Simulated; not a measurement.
Consider the formal exchange of groups at the Si–N bond: `C[SiH2]NCF` + `CB(F)F` → `C[SiH2]CB(F)F` + `NCF`.

Gas-phase electronic energies from the program, PBE0-D4/def2-TZVP geometries. CBS: MP2 limit from def2 TZ/QZ plus the TZ coupled-cluster correction, frozen cores. Functionals use def2-TZVPP. Each species was taken in one conformer, which may not be the lowest.

`C[SiH2]NCF`:

Z-matrix (Å, degrees):
```
C
Si 1 1.863
H 1 1.093 2 109.5
H 1 1.092 2 111.5 3 118.7
H 1 1.092 2 111.5 3 -119.7
N 2 1.740 1 109.3 3 174.8
H 2 1.491 1 109.0 3 -60.6
H 2 1.488 1 111.9 3 58.1
C 6 1.402 2 124.1 1 43.8
H 6 1.009 2 117.1 1 -164.1
F 9 1.404 6 113.0 2 74.2
H 9 1.093 6 111.3 2 -166.9
H 9 1.093 6 110.6 2 -44.3
```

`CB(F)F`:

Cartesian coordinates in Å:
```
C 0.672 0.188 0.052
B -0.828 -0.201 -0.075
F -1.653 0.395 -0.919
F -1.355 -1.168 0.660
H 0.934 1.061 -0.545
H 0.932 0.377 1.097
H 1.297 -0.652 -0.269
```

`C[SiH2]CB(F)F`:

```xyz
13

C     1.791   -0.359    0.047
Si    0.302   -0.030   -1.032
C    -1.101    0.755   -0.037
B    -1.582   -0.160    1.109
F    -2.578   -1.020    0.958
F    -0.991   -0.166    2.297
H     2.600   -0.806   -0.536
H     1.543   -1.043    0.862
H     2.164    0.568    0.489
H    -0.189   -1.300   -1.634
H     0.660    0.897   -2.140
H    -1.911    0.966   -0.739
H    -0.710    1.698    0.356
```

`NCF`:

Cartesian coordinates in Å:
```
N -0.750 0.439 -0.207
C 0.326 -0.441 -0.026
F 1.356 0.081 0.776
H -1.219 0.668 0.659
H -0.486 1.288 -0.686
H -0.011 -1.353 0.471
H 0.784 -0.681 -0.988
```

| species | r2SCAN energy (Eh) |
| --- | --- |
| `C[SiH2]NCF` | -525.10396 |
| `CB(F)F` | -264.57527 |
| `C[SiH2]CB(F)F` | -594.57288 |
| `NCF` | -195.09304 |

Problem. Work out ΔE.

Solution. ΔE = (-594.57288) + (-195.09304) − (-525.10396) − (-264.57527) = 0.01331 Eh = +8.4 kcal/mol. CCSD(T)/CBS gives +8.9 kcal/mol.

Largest T1 diagnostic among the species: 0.012.

In def2-TZVPP, CCSD(T) changes the Hartree–Fock value by −1.9 kcal/mol (the triples alone add −0.3 kcal/mol) and MP2 changes it by −1.7 kcal/mol.

Wall times of runs on species here (7 to 13 atoms): PBE0-D4/def2-TZVPP single point (4 runs), 1.1 to 3.6 s each on 2 to 4 threads, plus one NVIDIA H100 GPU for one of the runs; PBE0-D4/def2-TZVP relaxation (4 runs), 7.5 to 48 s each on 2 to 4 threads, plus one NVIDIA H100 GPU for one of the runs; CCSD(T)/def2-TZVPP single point (4 runs), 7.5 s to 4.9 min each on 2 to 4 threads, plus one NVIDIA H100 GPU for one of the runs; PBE0-D4/def2-TZVP vibrational analysis (2 runs), 32 to 33 s each on 2 to 4 threads. They ran on various AMD EPYC and Arm Neoverse processors. The hosts and some GPUs were shared, and the program was a development build.
